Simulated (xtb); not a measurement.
xtb input:

```bash
xtb mol.xyz --gfn 2 --sp --chrg 0 --uhf 1
```
mol.xyz:
```
1

I      0.00000000     0.00000000     0.00000000
```

**Question.** Which total energy does the run end on?

**Answer.** -3.77963 Eh (GFN2-xTB).
